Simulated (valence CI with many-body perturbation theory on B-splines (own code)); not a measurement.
Hyperfine factors and g values of Cn LXXIII

Calculated by valence CI with perturbative core correlation (CI+MBPT): four valence electrons over a frozen Dirac-Fock core [Kr], radial functions for each j: 9 s, 9 p, 10 d, 8 f, 5 g, 3 h, 1 i, with the one-electron correlation potential Σ1, the two-electron term Σ2, the three-electron term Σ3, Breit, model QED; selected CI, second order for the rest (own B-spline code, finite nucleus).

The last digits are not significant, and no measured levels were compared; by estimate large intervals hold to a few tenths of a per cent, small ones and those within an open d or f shell to about a per cent. The list stops below the first excitations out of the core. Only levels of the ground parity were solved; by the run's estimate the other parity begins above the list, which can be wrong where configurations are misplaced. The start configuration was taken from a lighter ion of the sequence.

A/g_I is the dipole constant over the nuclear g factor μ/I (μ in nuclear magnetons, uniformly magnetised nucleus), B/Q the quadrupole constant per barn. Both hold the static response of the core; the bare values leave it out. Large factors of s and p1/2 electrons are usually good to 5 to 10 %; those of open d and f shells near neutrality can be off by tens of per cent, and small factors of p3/2, d and f electrons come from cancelling terms and can be off by a factor of two or in sign, in half-filled shells by more. B is blank for J = 1/2, where it vanishes, and for nearly pure S terms. Energies count from the lowest level. Levels with J = 0 are left out.

Levels are named by their leading jj configuration (3d3/2^4 stands for four electrons in 3d with j = 3/2), which in mixed levels can hold well under half, so a name can repeat and another be missing.

```
              Level  E (cm⁻¹)      g  A/g_I (MHz)  A/g_I bare  B/Q (MHz/b)  B/Q bare
(4d3/2^3 4d5/2) J=1   1226200  1.489       -25600      -19500        22800     21500
(4d3/2^3 4d5/2) J=4   1296100  1.042        88900       90800        -9820    -11700
(4d3/2^3 4d5/2) J=2   1320100  1.159        59000       62000       121000    117000
(4d3/2^3 4d5/2) J=3   1335400  1.079        80200       82500        93400     89500
```

Time and hardware: the run behind this took 78 s on one thread of Arm Neoverse V1. The host was shared with other jobs.
